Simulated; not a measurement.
`F[Si]1(Cl)[CH2][AlH]1`. Total charge 0; spin multiplicity 1.

```
atom   x (Å)   y (Å)   z (Å)
  F1   1.215   2.168   0.056
 Si2   0.136   1.035   0.378
 Cl3  -0.329   1.220   2.375
  C4   0.545  -0.730  -0.050
 Al5  -1.249  -0.397  -0.814
  H6   1.130  -0.684  -0.990
  H7   0.982  -1.479   0.609
  H8  -2.431  -1.133  -1.563
```

Q: What are the harmonic wavenumbers in cm⁻¹ at PBE0-D4/def2-TZVP (finite differences of forces, unscaled)? (An estimate is asked.)

A: The calculation gave: 91, 170, 221, 230, 331, 401, 427, 453, 556, 575, 747, 784, 858, 915, 1332, 1934, 2957, 3145.

Q: Is this a minimum?

A: Yes, all 18 modes are real.

Q: Give the ideal-gas thermochemistry at 298.15 K and 1 bar (rigid rotor, harmonic oscillator; point group C1, symmetry number 1).

A: Zero-point energy 96.5 kJ/mol; H(298) − E = 117.7 kJ/mol; entropy 351.4 J/(mol·K), of which translation 169.0, rotation 117.1, vibration 65.3; G(298) − E = 12.9 kJ/mol. Modes under 100 cm⁻¹ are hindered rotations or soft bends, so the harmonic entropy is rough.

Q: And at 400, 500, 600, 800 and 1000 K?

A: 
| T (K) | H − E (kJ/mol) | S (J/mol/K) | G − E (kJ/mol) |
| --- | --- | --- | --- |
| 400 | 129.6 | 385.6 | -24.7 |
| 500 | 142.5 | 414.5 | -64.7 |
| 600 | 156.3 | 439.6 | -107.4 |
| 800 | 185.7 | 481.8 | -199.7 |
| 1000 | 216.8 | 516.4 | -299.6 |

Wall times of runs on this molecule (8 atoms): PBE0-D4/def2-TZVP relaxation, 65 s; PBE0-D4/def2-TZVP vibrational analysis, 3.3 min. They ran on 2 threads of Arm Neoverse V1. The hosts were shared with other jobs. The program was a development build.
